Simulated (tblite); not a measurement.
Record of a relaxation.

Species: C3H8B2F3P.
SMILES with atom numbers: `[F:1][B:2]([F:3])/[CH:4]=[CH:5]/[C@@H:6]([F:7])[BH2-:8][PH3+:9]` (hydrogens: H10 on C4; H11 on C5; H12 on C6; H13, H14 on B8; H15, H16, H17 on P9)
Bond orders are those of one Lewis drawing.

Computed with GFN2-xTB (tblite), gas phase: L-BFGS steps from a force-field or distance-geometry start until the largest atomic force falls under 0.01 eV/Å. 6 of its 216 geometries are shown.

Step 0: E = -807.8832 eV, largest atomic force 3.569 eV/Å
```
atom  x, y, z in Å  |  force x, y, z in eV/Å
F1      4.062   -1.699   -0.211   -1.181   3.258   0.840
B2      3.369   -0.480    0.184    2.600  -0.321   0.184
F3      4.135    0.735    0.350   -1.511  -3.172  -0.628
C4      1.844   -0.567    0.507    1.649  -0.003   0.293
C5      1.004   -0.353   -0.481   -0.723  -0.087  -0.830
C6     -0.467   -0.414   -0.287   -0.234   0.404  -0.859
F7     -0.908   -1.714   -0.071   -0.032  -0.402  -0.517
B8     -0.982    0.461    0.934   -0.204   0.078   1.770
P9     -2.802    0.883    0.533    0.798  -0.098   0.250
H10     1.535   -0.811    1.523   -0.188   0.081  -0.416
H11     1.348   -0.117   -1.496   -0.016  -0.057   0.512
H12    -0.974   -0.017   -1.202    0.293  -0.754  -0.028
H13    -1.029   -0.202    1.952    0.019   0.163  -0.298
H14    -0.335    1.412    1.141    0.070   0.571  -0.134
H15    -3.011    2.277    0.439   -0.654  -0.795  -0.074
H16    -3.165    0.288   -0.694   -0.404   0.546   0.632
H17    -3.632    0.329    1.517   -0.280   0.588  -0.697
```

Step 43: E = -809.1709 eV, largest atomic force 0.351 eV/Å
```
atom  x, y, z in Å  |  force x, y, z in eV/Å
F1      4.203   -1.816    0.229    0.012  -0.034   0.091
B2      3.475   -0.718    0.345    0.127  -0.066  -0.125
F3      4.212    0.365    0.507    0.011   0.129  -0.060
C4      1.931   -0.747    0.329   -0.006  -0.051  -0.083
C5      1.097   -0.168   -0.535   -0.051  -0.121   0.193
C6     -0.378   -0.287   -0.404   -0.229   0.120   0.129
F7     -0.737   -1.606   -0.090   -0.068  -0.019   0.007
B8     -0.924    0.719    0.782   -0.016   0.096   0.271
P9     -2.897    0.749    0.651    0.038   0.023   0.037
H10     1.489   -1.371    1.100   -0.087  -0.022  -0.090
H11     1.444    0.435   -1.360    0.122   0.114   0.038
H12    -0.902   -0.081   -1.341    0.169  -0.070  -0.297
H13    -0.693    0.250    1.853   -0.042   0.113  -0.063
H14    -0.543    1.850    0.667   -0.196  -0.278  -0.088
H15    -3.464    1.997    0.475   -0.072   0.027   0.093
H16    -3.671    0.110   -0.308    0.232  -0.059  -0.022
H17    -3.648    0.332    1.739    0.056   0.098  -0.030
```

Step 86: E = -809.6060 eV, largest atomic force 0.165 eV/Å
```
atom  x, y, z in Å  |  force x, y, z in eV/Å
F1      4.117   -2.007    0.782   -0.003   0.064   0.017
B2      3.353   -0.996    0.391    0.084  -0.069   0.005
F3      4.033    0.108    0.107    0.031  -0.062  -0.014
C4      1.829   -1.080    0.269   -0.082   0.049   0.026
C5      1.123   -0.091   -0.302    0.071  -0.003   0.149
C6     -0.338    0.022   -0.423    0.068   0.006  -0.023
F7     -0.993   -1.172   -0.032    0.068  -0.019  -0.042
B8     -0.977    1.220    0.535    0.058   0.054   0.011
P9     -2.784    0.549    0.739   -0.093   0.052  -0.034
H10     1.313   -1.950    0.657   -0.049   0.069  -0.090
H11     1.654    0.778   -0.673   -0.088  -0.019  -0.037
H12    -0.605    0.161   -1.477   -0.050  -0.039  -0.004
H13    -0.482    1.215    1.615   -0.057   0.036   0.036
H14    -1.007    2.297    0.033   -0.024  -0.121  -0.052
H15    -3.840    1.447    0.750    0.030  -0.037   0.098
H16    -3.288   -0.323   -0.202    0.009   0.063  -0.008
H17    -3.116   -0.166    1.871    0.028  -0.023  -0.038
```

Step 129: E = -809.7080 eV, largest atomic force 0.070 eV/Å
```
atom  x, y, z in Å  |  force x, y, z in eV/Å
F1      3.990   -2.035    1.050   -0.028   0.011   0.016
B2      3.314   -1.045    0.486    0.034  -0.030  -0.001
F3      4.095   -0.090   -0.002   -0.013   0.009   0.027
C4      1.785   -1.021    0.357    0.035   0.002  -0.038
C5      1.140   -0.027   -0.270   -0.022   0.056  -0.009
C6     -0.308    0.095   -0.495   -0.046  -0.053   0.004
F7     -0.986   -1.111   -0.161   -0.005   0.017   0.005
B8     -1.037    1.298    0.398    0.033  -0.018  -0.006
P9     -2.719    0.451    0.793    0.014   0.013  -0.005
H10     1.212   -1.859    0.732   -0.029   0.026  -0.012
H11     1.693    0.828   -0.639    0.018  -0.034  -0.014
H12    -0.503    0.221   -1.566    0.019   0.011   0.018
H13    -0.501    1.516    1.436   -0.017  -0.009  -0.018
H14    -1.263    2.276   -0.236   -0.001   0.025   0.006
H15    -3.710    1.211    1.389   -0.010  -0.011   0.009
H16    -3.453   -0.054   -0.259    0.007  -0.012   0.010
H17    -2.758   -0.642    1.626    0.011  -0.003   0.008
```

Step 172: E = -809.7350 eV, largest atomic force 0.080 eV/Å
```
atom  x, y, z in Å  |  force x, y, z in eV/Å
F1      3.474   -2.063    1.526   -0.006   0.043  -0.032
B2      3.038   -1.072    0.760   -0.032  -0.010  -0.029
F3      3.983   -0.207    0.420   -0.008  -0.008   0.022
C4      1.576   -0.949    0.309   -0.034  -0.041   0.034
C5      1.098    0.071   -0.420    0.029   0.012  -0.029
C6     -0.303    0.270   -0.826    0.056  -0.034   0.008
F7     -1.029   -0.947   -0.704   -0.038   0.002   0.000
B8     -1.089    1.372    0.153    0.005   0.016  -0.078
P9     -2.399    0.239    0.988   -0.006   0.020   0.050
H10     0.886   -1.736    0.593    0.020   0.033  -0.013
H11     1.756    0.878   -0.718   -0.010  -0.006   0.026
H12    -0.364    0.529   -1.887    0.009  -0.022   0.030
H13    -0.405    1.811    1.020    0.000   0.015   0.027
H14    -1.665    2.213   -0.458   -0.018  -0.022   0.032
H15    -3.232    0.833    1.924    0.032  -0.045   0.002
H16    -3.363   -0.388    0.231    0.017  -0.003  -0.027
H17    -1.969   -0.840    1.730   -0.016   0.051  -0.024
```

Step 215: E = -809.7533 eV, largest atomic force 0.006 eV/Å
```
atom  x, y, z in Å  |  force x, y, z in eV/Å
F1      3.186   -2.151    1.599   -0.002   0.000   0.000
B2      2.811   -1.090    0.899    0.001   0.001  -0.003
F3      3.753   -0.163    0.797    0.002   0.002   0.001
C4      1.417   -0.946    0.279   -0.005   0.001  -0.001
C5      1.025    0.131   -0.420    0.002   0.002  -0.003
C6     -0.317    0.362   -0.976    0.001   0.000   0.001
F7     -1.058   -0.846   -0.979   -0.004   0.001   0.000
B8     -1.188    1.420   -0.024    0.002   0.001   0.001
P9     -2.088    0.151    1.108    0.004  -0.004  -0.002
H10     0.714   -1.763    0.390    0.001  -0.004   0.003
H11     1.706    0.960   -0.560    0.002   0.002   0.002
H12    -0.258    0.673   -2.021   -0.001  -0.001   0.001
H13    -0.518    2.119    0.662   -0.001  -0.001  -0.002
H14    -2.024    2.007   -0.631    0.002  -0.002   0.000
H15    -2.776    0.613    2.217   -0.002   0.001   0.001
H16    -3.068   -0.653    0.573   -0.001   0.001  -0.001
H17    -1.323   -0.813    1.725    0.000   0.001   0.000
```

**Question.** Summarise the path.

**Answer.** The energy falls by 180.43 kJ/mol from step 0 to step 215; nine tenths of that is first reached at step 73. It falls at every step. The largest force goes from 3.569 to 0.006 eV/Å. Among the bonds F1–B2 changes most, from 1.456 to 1.325 Å; the atoms move by 1.672 Å rms after alignment.

**Question.** Follow the three bonds and two angles with the largest change from start to end.

**Answer.** 
```
step  E above end (kJ/mol)  largest force (eV/Å)  F1–B2 (Å)  B2–F3 (Å)  C6–B8 (Å)  H15–P9–H17 (°)  H15–P9–H16 (°)
   0                180.43                 3.569      1.456      1.446      1.587           110.5           108.7
   9                 73.38                 0.316      1.321      1.322      1.653            98.4            97.0
  19                 68.65                 0.123      1.319      1.321      1.653            97.0            97.3
  28                 67.33                 0.083      1.319      1.321      1.655            97.4            97.5
  37                 64.83                 0.292      1.322      1.323      1.645            96.7            95.3
  47                 46.58                 0.279      1.320      1.324      1.659            98.6            99.3
  56                 29.08                 0.296      1.326      1.325      1.661            95.5            98.3
  65                 21.53                 0.115      1.324      1.327      1.660            98.5            98.6
  75                 17.45                 0.119      1.323      1.329      1.662            97.9            98.6
  84                 14.89                 0.167      1.323      1.327      1.664            98.1            97.3
  93                  9.53                 0.223      1.323      1.324      1.661            96.1            99.2
 103                  5.97                 0.071      1.326      1.325      1.664            98.9            98.3
 112                  5.41                 0.056      1.325      1.326      1.663            98.7            98.4
 122                  4.76                 0.106      1.324      1.327      1.661            98.7            98.6
 131                  4.22                 0.087      1.325      1.328      1.665            99.1            98.5
 140                  3.63                 0.042      1.325      1.327      1.668            98.6            98.7
 150                  3.11                 0.053      1.325      1.327      1.670            99.2            98.7
 159                  2.85                 0.051      1.324      1.326      1.671            98.8            98.6
 168                  2.15                 0.114      1.324      1.325      1.671            99.4            98.8
 178                  0.98                 0.069      1.326      1.326      1.673            98.4            98.6
 187                  0.67                 0.040      1.326      1.324      1.672            98.6            98.8
 196                  0.48                 0.049      1.326      1.325      1.671            98.6            98.8
 206                  0.08                 0.062      1.325      1.326      1.671            98.6            98.8
 215                  0.00                 0.006      1.325      1.325      1.669            98.7            98.8
```

The cost below is that of the whole relaxation. Hardware: one thread of an Arm Neoverse N1, no GPU, shared host with 64 logical CPUs at a one-minute load of 61. Cost: 2.9 s wall.
